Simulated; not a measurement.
The numbers below are computed, except where a source is named.
All-electron atom: Rf2+ in [Rn] 5f14 7s2.

Level of theory: Dirac Kohn-Sham, BP86, spin-unpolarised, spherical densities, finite nucleus; Fermi nuclear charge, rms radius 5.95 fm (estimated from 0.836 A^(1/3) + 0.57 fm) (a radial shooting solver on a logarithmic mesh with Libxc functionals).

Energy parts (eV):
part                       energy
total                 -1053508.40
kinetic                1397567.24
electron-nucleus      -2817700.83
Hartree                 383186.73
exchange-correlation    -16561.54

Orbitals (lengths in bohr, moments of r in powers of bohr; r(90%) holds 90 % of the orbital's charge):
\begin{tabular}{lrrr}
orbital & occ. & eigenvalue (eV) & r(90%) \\ \hline
1s1/2 & 2 & -157154.1 & 0.0212 \\
2s1/2 & 2 & -30846.28 & 0.0741 \\
2p1/2 & 2 & -29938.62 & 0.0632 \\
2p3/2 & 4 & -22744.87 & 0.0792 \\
3s1/2 & 2 & -8093.496 & 0.180 \\
3p1/2 & 2 & -7662.251 & 0.172 \\
3p3/2 & 4 & -5952.771 & 0.202 \\
3d3/2 & 4 & -5275.542 & 0.179 \\
3d5/2 & 6 & -4958.020 & 0.187 \\
4s1/2 & 2 & -2218.440 & 0.374 \\
4p1/2 & 2 & -2013.671 & 0.374 \\
4p3/2 & 4 & -1541.571 & 0.429 \\
4d3/2 & 4 & -1219.918 & 0.429 \\
4d5/2 & 6 & -1138.238 & 0.444 \\
4f5/2 & 6 & -714.5958 & 0.433 \\
4f7/2 & 8 & -691.3880 & 0.440 \\
5s1/2 & 2 & -539.2051 & 0.741 \\
5p1/2 & 2 & -452.1260 & 0.766 \\
5p3/2 & 4 & -325.6151 & 0.884 \\
5d3/2 & 4 & -198.4327 & 0.976 \\
5d5/2 & 6 & -179.9631 & 1.02 \\
5f5/2 & 6 & -37.6606 & 1.45 \\
5f7/2 & 8 & -34.6639 & 1.50 \\
6s1/2 & 2 & -95.4732 & 1.62 \\
6p1/2 & 2 & -68.2553 & 1.80 \\
6p3/2 & 4 & -47.4769 & 2.19 \\
7s1/2 & 2 & -20.4902 & 4.02 \\
\end{tabular}

The highest occupied level is 7s1/2 at -20.490 eV. Summed over all electrons, <r^2> = 61.26 bohr^2, which gives a Langevin (diamagnetic) susceptibility term of -48.5 x 10^-6 cm^3/mol. The electron density at the nucleus is 1.72e+07 e/bohr^3. The density falls to 0.001 e/bohr^3 at r = 4.25 bohr.

Run time: the calculation behind this took 0.27 s of wall time on one thread (processor not recorded).
